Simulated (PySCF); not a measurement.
**Polarisability and C₆ of Mt⁶⁸⁺ (meitnerium, charge +68)**

[Kr] 4d5, high-spin 6S determinant. All numbers are calculated (PySCF 2.14, no relativity, point nucleus, in an even-tempered Gaussian basis (17 s from 12 bohr⁻², ratio 2.5; 11 p from 15 bohr⁻², ratio 2.5; 8 d from 15 bohr⁻², ratio 2.5; 4 f from 67 bohr⁻², ratio 2.7; 3 g from 100 bohr⁻², ratio 2.7)). Coupled (time-dependent) response in atomic units; α is the mean over directions.

```csv
method,mean α (bohr³),C₆ (like pair),S(−4)
UHF,0.008432,0.0008944,5.734e-05
PBE0,0.008400,0.0008917,5.684e-05
```

S(−4) is the Cauchy moment in α(ω) = α(0) + S(−4) ω² + …

α(iu) at UHF:

```tsv
u (hartree)	α(iu) (bohr³)
0	0.008432
2.00	0.008210
4.00	0.007625
8.00	0.006053
12.0	0.004700
16.0	0.003755
20.0	0.003114
30.0	0.002212
40.0	0.001751
60.0	0.001273
100	0.0008347
```

A single London oscillator, α(iu) = α/(1 + u²/ω²), gives C₆ = (3/4) ω α². Matching the computed C₆ needs ω = 4 × 0.0008944 / (3 × 0.008432²) = 16.8 hartree.

For an ion, C₆ is the dispersion term alone; charge-induced terms of lower order in 1/R come first.

A non-relativistic calculation at this Z misses sizeable relativistic shifts. Spin-orbit coupling, which splits the p, d and f shells strongly at this Z, is absent. Spin-orbit coupling is strong in this species (close to jj coupling), so the high-spin LS determinant is a model state, not a physical level.
